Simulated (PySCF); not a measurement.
**[(Cl)3Sn]2NH: computed shieldings and shifts**

[(Cl)3Sn]2NH, Cl6HNSn2, point group C1.

Bonds: Sn1-Cl2 2.321 Å, Sn1-Cl3 2.315 Å, Sn1-Cl4 2.320 Å, Sn1-N5 2.003 Å, N5-Sn6 2.009 Å, Sn6-Cl7 2.321 Å, Sn6-Cl8 2.314 Å, Sn6-Cl9 2.319 Å. N5 carries H10.

GIAO calculations in PySCF on the PBE0-D3(BJ)/def2-SVP structure: isolated species, scalar relativity only through the core potential, equivalent atoms averaged; basis pcSseg-1 (def2-TZVP on Sn).

Task: Give the isotropic shieldings (ppm) with KT2, PBE0.

Result: 
| atoms | environment | KT2 | PBE0 |
| --- | --- | --- | --- |
| Cl2/Cl3/Cl4/Cl7/Cl8/Cl9 | chlorine bonded to Sn | 740 | 807 |
| N5 | nitrogen bonded to 2 Sn, H | 153.1 | 178.2 |
| H10 | hydrogen on a nitrogen bonded to 2 Sn | 28.24 | 29.04 |
| HOMO–LUMO gap (eV) | – | 3.15 | 5.50 |

Task: And the chemical shifts, against references computed in the same way?

Result: 
| atoms | nucleus, reference | KT2 | PBE0 |
| --- | --- | --- | --- |
| Cl2/Cl3/Cl4/Cl7/Cl8/Cl9 | 35Cl, HCl | 202 | 136 |
| N5 | 15N, NH3 | 111.2 | 87.5 |
| H10 | 1H, TMS | 2.94 | 2.22 |

Task: Which part of the shielding of Cl2/Cl3/Cl4/Cl7/Cl8/Cl9 depends on the functional?

Result: Diamagnetic: KT2 1150, PBE0 1148 ppm; paramagnetic: KT2 -410, PBE0 -340 ppm. The diamagnetic part, set mainly by inner electrons, hardly moves; the paramagnetic part goes with low-lying magnetically allowed excitations and carries the spread.

Sn is described by an effective core potential, so it has no shielding of its own here; spin–orbit effects on the atoms bonded to it, which can be large, are absent, and the values of these neighbours are rough. The averaged Cl atoms aren't alike in the static structure (σ from 706 to 769 ppm); the average presumes fast exchange among these sites. Experimental scales use liquid or dissolved standards, which lie at an offset from isolated NH3 (liquid NH3: subtract about 20 ppm).

Wall times with 10 atoms in the input: KT2/pcSseg-1 Sn:def2-TZVP NMR shielding, 58 s; PBE0/pcSseg-1 Sn:def2-TZVP NMR shielding, 70 s. They ran on one thread of Intel Xeon 6975P-C. The times give a sense of scale, and aren't a controlled comparison. The hosts were shared with other jobs, which can slow a run.
